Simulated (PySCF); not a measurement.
Bonds: Zr1-O2 1.930 Å, Zr1-O4 1.930 Å, Zr1-O6 1.928 Å, Zr1-O11 1.929 Å, O6-C7 1.379 Å, O11-C12 1.379 Å. O2 carries H3; O4 carries H5; C7 carries H8, H9, H10; C12 carries H13, H14, H15.

PySCF 2.14 calculation with PBE0-D3(BJ)/def2-SVP structure and shielding tensors at KT2/pcSseg-1 (def2-TZVP on Zr) (GIAO); single conformer, gas phase, scalar relativity only through the core potential, one averaged value for each set of equivalent atoms.

δ = σ(ref) − σ, references computed at the same level: ¹³C (σref 183.22), ¹H (σref 31.18) vs TMS; ¹⁷O (σref 330.66) vs H2O.

```
                atoms  nucleus  count  δ (ppm)
               C7/C12      ¹³C      2     63.7
               O6/O11      ¹⁷O      2    187.6
                O2/O4      ¹⁷O      2        ?
H8/H9/H10/H13/H14/H15       ¹H      6        ?
                H3/H5       ¹H      2     2.22
```

Question: Fill in the missing shifts.

Answer: 
- H8/H9/H10/H13/H14/H15: 4.18 ppm, hydrogen on a carbon bonded to O
- O2/O4: 178.4 ppm, oxygen bonded to Zr, H

Zr is described by an effective core potential, so it has no shielding of its own here; spin–orbit effects on the atoms bonded to it, which can be large, are absent, and the values of these neighbours are rough. The OH or NH signal is concentration- and solvent-dependent in practice; the value given is the gas-phase one. Shifts are as computed, not scaled to solution data. Of 1211 compounds with measured shifts, 218 miss one by over three times the rms of a fit or turn the order of signals round; such compounds aren't used in these exercises. Experimental scales use liquid or dissolved standards, which lie at an offset from isolated H2O (liquid H2O: subtract about 36 ppm).

Cost: the KT2/pcSseg-1 Zr:def2-TZVP NMR shielding run behind this (15 atoms in its input) took 80 s on one thread of AMD EPYC, with a peak memory of 1.2 GiB. The host was shared, so the time is rough.
